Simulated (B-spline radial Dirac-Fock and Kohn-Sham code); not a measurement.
## Binding energies of Cm⁵⁷⁺

System: Cm⁵⁷⁺, 1s2 2s2 2p6 3s2 3p6 3d10 4s2 4p6 4d3; nuclear rms radius 5.8153 fm (A = 247).

Method: ΔSCF Dirac-Fock with Breit, self-energy and vacuum polarisation, finite nucleus, configuration average. Computed with a B-spline atomic structure program. Correlation and solid-state effects are left out. Energies are counted from the vacuum level.

All terms are in eV, carry their sign (relaxation lowers the binding energy) and add up to the binding energy; ⟨r⟩ is the mean radius of the orbital in the initial state.

```csv
subshell,−ε (Koopmans),relaxation,Breit,self-energy,vacuum polarisation,binding energy,⟨r⟩ (bohr)
1s,132396.4,-70.22,-560.67,-406.84,108.31,131467.0,0.013
2s,27907.7,-28.27,-72.75,-68.65,17.74,27755.8,0.053
2p1/2,27039.3,-34.01,-118.59,-7.55,2.44,26881.6,0.043
2p3/2,22289.1,-27.55,-61.85,-6.42,-0.51,22192.8,0.053
3s,9484.5,-7.22,-16.07,-16.59,4.29,9449.0,0.136
3p1/2,9098.3,-8.31,-25.91,-2.29,0.66,9062.4,0.128
3p3/2,7947.4,-6.46,-13.12,-1.84,-0.16,7925.8,0.146
3d3/2,7358.2,-8.67,-11.61,0.97,-0.18,7338.7,0.125
3d5/2,7130.5,-7.94,-7.96,0.40,-0.17,7114.9,0.131
4s,4415.9,-1.09,-5.25,-5.41,1.40,4405.5,0.276
4p1/2,4232.2,-1.24,-8.23,-0.73,0.22,4222.3,0.271
4p3/2,3852.9,-0.96,-4.11,-0.61,-0.05,3847.2,0.297
4d,3554.5,-1.06,-2.72,0.18,-0.06,3550.9,0.291
```

For the deepest level, K (1s), the Breit terms make up -0.426 % of the binding energy, QED -0.227 % and orbital relaxation -0.053 %.

Spin-orbit splittings: 2p 4688.8 eV, 3p 1136.7 eV, 3d 223.8 eV, 4p 375.1 eV.

Going to the tabulated ground configuration of the next ion removes an electron from N4,5 (4d), computed at 3550.9 eV. NIST lists 3593 ± 6 eV as the ionisation energy of this species (theoretical), +42.15 eV from the computed value. Where a p, d or f shell is open in either ion the computed value averages over both j values and all terms, while the table refers to the lowest levels; that difference holds spin-orbit splitting (largest in heavy or highly charged ions), term energies where several electrons share open shells, and correlation, and it can reach 10 % or more.
